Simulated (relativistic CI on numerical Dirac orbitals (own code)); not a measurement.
## One change at a time: Pa⁶⁶⁺

Base calculation: Dirac-Coulomb-Breit CI, KLI orbitals optimised for each configuration, a model potential for QED, unscaled Slater integrals.

CI space (outside the closed core [Ne]): 3s2 3p6 3d7, 3s2 3p5 3d8, 3s2 3p4 3d9, 3s 3p6 3d8, 3p6 3d9, 3s 3p5 3d9, 3s2 3p6 3d6 4s, 3s2 3p6 3d6 4p, 3s2 3p4 3d8 4s, 3s2 3p6 3d6 4d, 3s2 3p4 3d8 4p, 3s2 3p5 3d7 4s, 3s2 3p6 3d6 4f, 3s2 3p5 3d7 4p, 3s2 3p6 3d5 4s2, 3s 3p6 3d7 4s. Levels of other configurations are missing.

Variants: (1) P86 correlation estimate; (2) Breit term removed. Shifts of the energy above 3s2 3p6 3d7 4F_9/2, in eV, for the lowest level and the first level of each name with at least 55 % of one term (blank where a level changes its place among those of its configuration and J or its character, or is not in the variant):

| Level | Base | Δ(1) | Δ(2) |
| --- | --- | --- | --- |
| 3s2 3p6 3d7 4F_9/2 | 0.00 | 0.00 | 0.00 |
| 3s2 3p6 3d7 4F_7/2 | 180.84 | 0.00 | +2.29 |
| 3s2 3p6 3d7 2H_11/2 | 199.24 | 0.00 | +5.60 |
| 3s2 3p6 3d7 2F_7/2 | 210.17 | 0.00 | +3.20 |
| 3s2 3p6 3d7 2F_5/2 | 215.09 | 0.00 | +1.97 |
| 3s2 3p6 3d7 2D_3/2 | 240.43 | 0.00 | +0.40 |
| 3s2 3p6 3d7 4F_5/2 | 370.37 | 0.00 | +4.85 |
| 3s2 3p6 3d7 2H_9/2 | 381.24 | 0.00 | +7.84 |
| 3s2 3p5 3d8 4G°_11/2 | 634.62 | +0.38 | +6.22 |
| 3s2 3p5 3d8 2D°_5/2 | 650.36 | +0.38 | +4.10 |
| 3s2 3p5 3d8 4F°_9/2 | 659.47 | +0.38 | +5.61 |
| 3s2 3p5 3d8 2P°_3/2 | 695.79 | +0.38 | +2.18 |
| 3s2 3p5 3d8 4G°_9/2 | 825.61 | +0.38 | +8.93 |
| 3s2 3p5 3d8 2H°_11/2 | 851.91 | +0.38 | +10.73 |
| 3s2 3p5 3d8 2G°_9/2 | 878.13 | +0.38 | +10.05 |
| 3s2 3p5 3d8 2F°_5/2 | 895.10 | +0.38 |  |
| 3s2 3p5 3d8 4D°_1/2 | 1045.33 | +0.38 | +10.64 |
| 3s2 3p4 3d9 4F_9/2 | 1319.33 | +0.71 | +10.75 |
| 3s2 3p4 3d9 2P_1/2 | 1332.38 | +0.71 | +9.19 |
| 3s2 3p4 3d9 2D_5/2 | 1357.38 | +0.71 | +8.68 |
| 3s2 3p4 3d9 4P_1/2 | 1533.18 | +0.71 | +12.66 |
| 3s2 3p4 3d9 2D_3/2 | 1560.77 | +0.71 | +12.26 |

At this charge energies of transitions that change n are usually good to better than 1 %, and those within a shell (Δn = 0) to a few per cent.

Ionisation energy from the two ground configurations alone: base 7693.68 eV; P86 correlation estimate 7695.91 eV; Breit term removed 7698.92 eV. The NIST ASD value (theoretical) is 7690 eV.

LS names give the leading component of a level, which can be under half, so a name can repeat, a term be missing and a line seem to break the LS rules.

Timing: 3 timed runs behind this took 0.9 to 1.1 s of wall time each, on one thread (processor not recorded).
